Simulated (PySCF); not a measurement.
Field gradients from PBE0/pcSseg-1 densities (PySCF, non-relativistic) at PBE0-D3(BJ)/def2-SVP geometries, isolated species, one conformer each; χzz is the principal value of largest magnitude, with Q(14N) = 0.02044 b, Q(17O) = −0.0256 b. Where η is near 1, a small change in the tensor can flip the sign of χzz. The basis is small and wasn't made for field gradients, so the couplings can be 20 % off.

Question: Rank these 14N sites by the size of the quadrupole coupling, smallest first.
A. N2 (pyridine-type nitrogen) in `[cH:1]1[n:2][cH:3][o:4][n:5]1`
B. The pyridine-type nitrogen of `OB(O)c1ccncc1`
C. N7 (pyridine-type nitrogen) in `[CH3:1][CH2:2][n:3]1[cH:4][cH:5][cH:6][n:7]1`
D. The pyridine-type nitrogen of `c1nnco1`

Answer: A (4.451 MHz), C (4.782 MHz), D (5.345 MHz), B (5.571 MHz).

These 17O couplings (χzz in MHz, η) are listed in rising order: (-10.28, 0.04); (-8.280, 0.25); (-7.935, 0.04); (9.843, 0.04); (11.56, 0.94). Assign them to: the ring oxygen of `c1ncon1`; the furan-type oxygen of `c1nnco1`; the amide oxygen of `N#CC(N)=O`; the boron-bound oxygen of `OB(O)c1ccncc1`; the alcohol oxygen of `OCC(Cl)(Cl)Cl`.

-10.28 MHz, η 0.04: the ring oxygen of `c1ncon1`; -8.280 MHz, η 0.25: the boron-bound oxygen of `OB(O)c1ccncc1`; -7.935 MHz, η 0.04: the furan-type oxygen of `c1nnco1`; 9.843 MHz, η 0.04: the amide oxygen of `N#CC(N)=O`; 11.56 MHz, η 0.94: the alcohol oxygen of `OCC(Cl)(Cl)Cl`.

All sites together:

| nucleus | site | Vzz (au) | η | χzz (MHz) |
| --- | --- | --- | --- | --- |
| 14N | N7 (pyridine-type nitrogen) in [CH3:1][CH2:2][n:3]1[cH:4][cH:5][cH:6][n:7]1 | -0.996 | 0.62 | -4.782 |
| 14N | N2 (pyridine-type nitrogen) in [cH:1]1[n:2][cH:3][o:4][n:5]1 | -0.927 | 0.09 | -4.451 |
| 14N | the pyridine-type nitrogen of OB(O)c1ccncc1 | -1.160 | 0.41 | -5.571 |
| 14N | the pyridine-type nitrogen of c1nnco1 | -1.113 | 0.21 | -5.345 |
| 17O | the ring oxygen of c1ncon1 | 1.710 | 0.04 | -10.28 |
| 17O | the furan-type oxygen of c1nnco1 | 1.319 | 0.04 | -7.935 |
| 17O | the amide oxygen of N#CC(N)=O | -1.636 | 0.04 | 9.843 |
| 17O | the boron-bound oxygen of OB(O)c1ccncc1 | 1.377 | 0.25 | -8.280 |
| 17O | the alcohol oxygen of OCC(Cl)(Cl)Cl | -1.922 | 0.94 | 11.56 |

Cost: 6 timed runs behind this (PBE0/pcSseg-1 NMR shielding; inputs of 7 to 15 atoms) needed 5 to 24 s of wall time each (median 13 s), on one thread of AMD EPYC 7R43 or Arm Neoverse V1 (where recorded). Some hosts were shared with other jobs, which can slow a run.
